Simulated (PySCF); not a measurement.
Job file and geometry (Å, from GFN2-xTB) of an NMR shielding run on SMILES C=[N][Ge@@H]1[CH2]C=C[C@H](F)[CH2]1, C$_{6}$H$_{10}$FGeN, PySCF, GIAO PBE0/pcSseg-1 NMR shielding, non-relativistic, gas phase; density fitting, a coarse starting grid and PySCF grid level 2 are the driver's defaults:

```
$ OMP_NUM_THREADS=1 python probes_run.py task.json out

{"job": {"kind": "nmr", "xc": "PBE0", "basis": "pcSseg-1"}, "charge": 0, "multiplicity": 1}
C      2.951313     0.145755     0.498674
N      2.453280    -0.508917    -0.444634
Ge     0.772468    -0.336486    -1.180240
C     -0.179555     1.423304    -0.974152
C     -1.619352     1.194717    -0.673508
C     -2.070718     0.240236     0.129994
C     -1.166037    -0.757680     0.783947
F     -0.171066    -0.081361     1.505549
C     -0.440248    -1.610923    -0.247167
H      3.942400    -0.122802     0.858811
H      2.471835     0.983254     1.013229
H      1.012395    -0.740413    -2.617358
H      0.289139     1.945092    -0.135879
H     -0.064434     2.052414    -1.855113
H     -2.324216     1.872725    -1.137781
H     -3.125970     0.136770     0.330991
H     -1.701396    -1.359026     1.528075
H     -1.162902    -2.069433    -0.917556
H      0.123260    -2.397978     0.250150
```

Task: What does the program print?

Result: 
```
coarse grid: 73640 points
cycle   1  E = -2465.1247172415  dE =  4.570e-01  |g| = 1.052e+00  |ddm| = 4.095e+00
cycle   2  E = -2465.0295065007  dE =  9.521e-02  |g| = 1.256e+00  |ddm| = 1.403e+00
cycle   3  E = -2465.2392016001  dE = -2.097e-01  |g| = 2.199e-01  |ddm| = 9.243e-01
cycle   4  E = -2465.2471713939  dE = -7.970e-03  |g| = 9.640e-02  |ddm| = 1.982e-01
cycle   5  E = -2465.2489909941  dE = -1.820e-03  |g| = 1.788e-02  |ddm| = 7.970e-02
cycle   6  E = -2465.2490453417  dE = -5.435e-05  |g| = 5.584e-03  |ddm| = 1.621e-02
cycle   7  E = -2465.2490503957  dE = -5.054e-06  |g| = 1.181e-03  |ddm| = 4.897e-03
final grid: 156608 points
cycle   8  E = -2465.2490616475  dE =  4.693e-07  |g| = 1.939e-03  |ddm| = 3.918e-03
cycle   9  E = -2465.2490595762  dE =  2.071e-06  |g| = 3.450e-03  |ddm| = 4.599e-03
cycle  10  E = -2465.2490626146  dE = -3.038e-06  |g| = 2.007e-04  |ddm| = 2.907e-03
cycle  11  E = -2465.2490626239  dE = -9.246e-09  |g| = 2.799e-05  |ddm| = 1.788e-04
cycle  12  E = -2465.2490626240  dE = -1.114e-10  |g| = 1.021e-05  |ddm| = 3.092e-05
converged SCF energy = -2465.2490626240

GIAO shielding tensors (ppm)
atom      isotropic    diamagn.    paramagn.     s11        s22        s33       span
  0 C       12.310     254.452    -242.142    -91.763      1.160    127.532    219.295
  1 N     -165.262     332.980    -498.242   -576.634   -200.528    281.376    858.010
  2 Ge    1408.287    2755.249   -1346.962   1303.660   1389.246   1531.955    228.295
  3 C      174.269     251.762     -77.493    163.126    171.197    188.485     25.359
  4 C       45.245     253.437    -208.192    -68.924     43.396    161.263    230.186
  5 C       49.039     256.441    -207.401    -64.936     59.497    152.558    217.494
  6 C       95.653     242.061    -146.408     61.124     75.459    150.377     89.254
  7 F      350.886     481.656    -130.770    330.343    339.073    383.243     52.900
  8 C      162.295     254.245     -91.949    147.820    162.703    176.362     28.542
  9 H       22.722      27.232      -4.510     21.391     22.277     24.497      3.106
 10 H       23.008      32.800      -9.792     20.259     21.532     27.232      6.973
 11 H       26.380      28.815      -2.435     19.781     21.052     38.307     18.526
 12 H       29.246      31.597      -2.352     25.366     26.296     36.075     10.709
 13 H       30.126      30.286      -0.160     24.743     27.827     37.808     13.065
 14 H       25.182      29.404      -4.222     22.286     26.031     27.229      4.943
 15 H       25.563      30.447      -4.884     23.640     26.020     27.028      3.388
 16 H       26.060      29.891      -3.830     22.771     23.974     31.436      8.665
 17 H       30.775      31.256      -0.481     26.390     27.526     38.410     12.021
 18 H       29.977      31.768      -1.790     25.793     27.465     36.674     10.881
```

Relativistic effects, spin–orbit coupling among them, are left out; they matter for Ge and for the light atoms bonded to it.

Size and cost of the density-fitted run: 227 basis functions, 2.9 min wall time on 1 thread of an Intel Xeon, shared host; peak memory 1.1 GiB.
